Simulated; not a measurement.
`FBCF` + `O[SiH](O)O[SiH2]F` → `OB(F)CF` + `O[SiH2]O[SiH2]F`  (redistribution)

Calculated with an electronic-structure code (gas phase, PBE0-D4/def2-TZVP geometries, no zero-point term in ΔE). CBS: MP2 limit from def2 TZ/QZ plus the TZ coupled-cluster correction, frozen cores. DFT in def2-TZVPP. One conformer a species, not always the lowest.

```tsv
level	ΔE (eV)
LDA (SPW92)	-0.48
PBE-D4	-0.42
r2SCAN0-D4	-0.37
ωB97X-V	-0.37
PBE	-0.43
r2SCANh	-0.37
LC-ωPBE	-0.39
MP2/def2-QZVPP	-0.33
```

Q: What does CCSD(T)/CBS give? (Best estimate.)

A: The calculation gave: -0.35 eV. The listed levels differ from it by -0.13, -0.07, -0.02, -0.02, -0.08, -0.02, -0.04, 0.02 eV.

Largest T1 diagnostic among the species: 0.012.

From BLYP to BHLYP (50 % exact exchange), in def2-TZVPP and without D4, ΔE moves by +0.04 eV. In def2-TZVPP, CCSD(T) changes the Hartree–Fock value by −0.06 eV (the triples alone add −0.01 eV) and MP2 changes it by −0.04 eV. Leaving LDA and LC-ωPBE aside and taking each functional with its dispersion term where it has one, the values, not all of them listed here, spread over 0.08 eV, from PBE-D4 to BHLYP-D4. LDA lies −0.05 eV from PBE without D4.

CCSD(T)/CBS has its own doubt, a few kJ/mol and more with outer-core shells, so smaller differences from it don't rank the levels.

Wall times of runs on species here (7 to 11 atoms): LC-wPBE/def2-TZVPP single point (2 runs), 1.1 to 1.8 s each on 2 threads; CCSD(T)/def2-TZVPP single point (4 runs), 34 s to 16 min each on 2 to 4 threads. They ran on AMD EPYC 9R45 or Arm Neoverse V1 (where recorded). Some hosts were shared with other jobs. The program was a development build.
